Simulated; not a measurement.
Ionisation ladder of scandium, from Sc VI to Sc XVI. Each ion is in the ground configuration listed by NIST, and IE = E(next ion) - E(this ion). All-electron calculation, scalar-relativistic Kohn-Sham, r2SCAN, spin-polarised, spherical densities, finite nucleus; open shells are filled with parallel spins first; meta-GGA in the generalised Kohn-Sham scheme; Fermi nuclear charge, rms radius 3.5459 fm. Program: a radial shooting solver on a logarithmic mesh with Libxc functionals.

species  configuration  IE, Delta-SCF (eV)  -e(HOMO) (eV)     HOMO  IE, NIST (eV)       kind  error (eV)
Sc VI     [Ne] 3s2 3p4              110.15         101.08  3p down         110.68  semi-emp.        -0.5
Sc VII    [Ne] 3s2 3p3              137.85         127.53    3p up          138.0  semi-emp.        -0.1
Sc VIII   [Ne] 3s2 3p2              158.77         148.27    3p up          158.1  semi-emp.        +0.7
Sc IX     [Ne] 3s2 3p1              179.83         169.34    3p up          180.0       exp.        -0.2
Sc X          [Ne] 3s2              223.88         215.03       3s         225.18  semi-emp.        -1.3
Sc XI         [Ne] 3s1              249.64         240.65    3s up         249.80  semi-emp.        -0.2
Sc XII            [Ne]              690.93         656.83       2p          687.4       exp.        +3.6
Sc XIII   [He] 2s2 2p5              759.80         725.37  2p down            758  semi-emp.        +2.1
Sc XIV    [He] 2s2 2p4              828.13         794.31  2p down            833  semi-emp.        -5.1
Sc XV     [He] 2s2 2p3              934.86         896.37    2p up            927  semi-emp.        +8.4
Sc XVI    [He] 2s2 2p2              1012.4         973.63    2p up         1008.6  semi-emp.        +3.8

Reference values: NIST Atomic Spectra Database (exp. = measured, semi-emp. = semi-empirical, theory = theoretical value adopted there). Errors are taken from the NIST values before rounding. The ionisation energy per charge of the ion left behind rises most, in proportion, at Sc XII ([Ne]), from 22.694 to 57.578 eV. Against the entries that are not theoretical the mean signed error is +0.1 % and the largest +0.9 %. Open shells are spherical and high-spin; term and fine-structure splittings are not resolved.

Timing: 12 timed runs behind this needed 0.06 to 2.8 s of wall time each (median 0.07 s), on one thread (processor not recorded).
